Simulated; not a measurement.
At I, 85 electrons, occupied as [Hg] 6p5 (the NIST ground configuration).

Calculated with a radial shooting solver on a logarithmic mesh with Libxc functionals: Dirac Kohn-Sham, Wu-Cohen GGA, spin-unpolarised, spherical densities, finite nucleus; open shells fill j = l - 1/2 first; Fermi nuclear charge, rms radius 5.5391 fm.

Energy parts (eV):
| part | energy |
|---|---|
| total | -623634.81 |
| kinetic | 735198.43 |
| electron-nucleus | -1585932.19 |
| Hartree | 238369.21 |
| exchange-correlation | -11270.27 |

Orbitals (lengths in bohr, moments of r in powers of bohr; <r^-3> diverges for s and p1/2; r(max) is where P^2 peaks):
| orbital | occ. | eigenvalue (eV) | <1/r> | <r^-3> | r(max) |
|---|---|---|---|---|---|
| 1s1/2 | 2 | -95663.19 | 107.1 | - | 0.009303 |
| 2s1/2 | 2 | -17327.27 | 26.67 | - | 0.05457 |
| 2p1/2 | 2 | -16674.16 | 26.64 | - | 0.03964 |
| 2p3/2 | 4 | -14074.28 | 20.80 | 26570 | 0.04771 |
| 3s1/2 | 2 | -4226.539 | 9.765 | - | 0.1536 |
| 3p1/2 | 2 | -3928.219 | 9.680 | - | 0.1428 |
| 3p3/2 | 4 | -3342.181 | 8.149 | 6370 | 0.1590 |
| 3d3/2 | 4 | -2852.301 | 8.051 | 1123 | 0.1231 |
| 3d5/2 | 6 | -2729.045 | 7.719 | 901.5 | 0.1275 |
| 4s1/2 | 2 | -994.7142 | 4.162 | - | 0.3440 |
| 4p1/2 | 2 | -863.3792 | 4.055 | - | 0.3409 |
| 4p3/2 | 4 | -716.9855 | 3.525 | 1601 | 0.3733 |
| 4d3/2 | 4 | -503.0638 | 3.334 | 259.0 | 0.3632 |
| 4d5/2 | 6 | -475.7641 | 3.218 | 202.8 | 0.3729 |
| 4f5/2 | 6 | -196.9855 | 2.905 | 46.53 | 0.3253 |
| 4f7/2 | 8 | -190.4910 | 2.861 | 43.93 | 0.3297 |
| 5s1/2 | 2 | -185.2566 | 1.770 | - | 0.7371 |
| 5p1/2 | 2 | -138.2356 | 1.653 | - | 0.7673 |
| 5p3/2 | 4 | -108.3600 | 1.458 | 323.1 | 0.8419 |
| 5d3/2 | 4 | -41.3978 | 1.196 | 38.01 | 0.9502 |
| 5d5/2 | 6 | -37.4833 | 1.152 | 29.10 | 0.9783 |
| 6s1/2 | 2 | -19.0831 | 0.6634 | - | 1.717 |
| 6p1/2 | 2 | -8.7491 | 0.5425 | - | 1.984 |
| 6p3/2 | 3 | -5.7899 | 0.4623 | 29.68 | 2.265 |

The highest occupied level is 6p3/2 at -5.790 eV. The electron density at the nucleus is 3.501e+06 e/bohr^3. For comparison, the ionisation energy in NIST's Atomic Spectra Database is 9.318 eV (measured). In exact Kohn-Sham theory the highest level is minus the ionisation energy, but local and semilocal functionals leave it too shallow, through self-interaction and a potential that decays too fast; potentials with the right tail come closer. Summed over all electrons, <r^2> = 75.96 bohr^2, which gives a Langevin (diamagnetic) susceptibility term of -60.2 x 10^-6 cm^3/mol. The density falls to 0.001 e/bohr^3 at r = 4.63 bohr.

Beside tabulated values, note that spin-unpolarised runs miss the spin-polarisation part of the exchange energy of open shells.

The run behind this took 0.24 s of wall time on one thread (processor not recorded).
